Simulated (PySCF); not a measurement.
## r²SCAN beside CCSD(T) along the sixth-period p block: bonds to Cl

r²SCAN and CCSD(T) in PySCF with def2-SVP on every atom (core potentials on Tl, Pb, Bi, At), for the lowest determinant that a PBE0 search found; no spin–orbit coupling.

| molecule | state (unpaired electrons) | r²SCAN Re (Å) | r²SCAN ωe (cm⁻¹) | r²SCAN De (eV) | CCSD(T) Re (Å) | CCSD(T) ωe (cm⁻¹) | CCSD(T) De (eV) |
| --- | --- | --- | --- | --- | --- | --- | --- |
| TlCl | singlet (closed shell) | 2.523 | 298 | 4.44 | 2.520 | 302 | 3.88 |
| PbCl | doublet (π ↑) | 2.496 | 322 | 3.77 | 2.499 | 324 | 3.15 |
| BiCl | triplet (π ↑↑) | 2.477 | 337 | 2.98 | ? | ? | ? |
| AtCl | singlet (closed shell) | 2.474 | 345 | 2.17 | 2.498 | 329 | 1.69 |

(1) Estimate the CCSD(T) values of BiCl by adding the mean shift from r²SCAN to CCSD(T) of the other rows, and compare with the calculation.

(2) What are the mean differences of r²SCAN from CCSD(T) over the whole series?

In a basis of this size CCSD(T) is itself not converged; it tends to give bonds that are too long and too weak.

Correlated steps freeze 9 core orbitals. Correlated levels converge slowly with the basis: in double zeta they bind strong bonds too weakly, by up to about 1 eV, and carry superposition errors of some tenths. Spin–orbit coupling is left out, which matters for elements this heavy, above all for dissociation energies. Where the molecule has an RHF reference, its open-shell atoms are computed with UHF. States were picked by a PBE0 search and need not be the measured ground states.

Answers

(1) The mean shifts are +0.8 pm, -3 cm⁻¹ and -0.55 eV, which give 2.485 Å, 334 cm⁻¹ and 2.43 eV. CCSD(T)/def2-SVP gives Re = 2.490 Å, ωe = 332 cm⁻¹, De = 2.28 eV.

(2) Re -0.9 pm, ωe +4 cm⁻¹, De +0.59 eV.
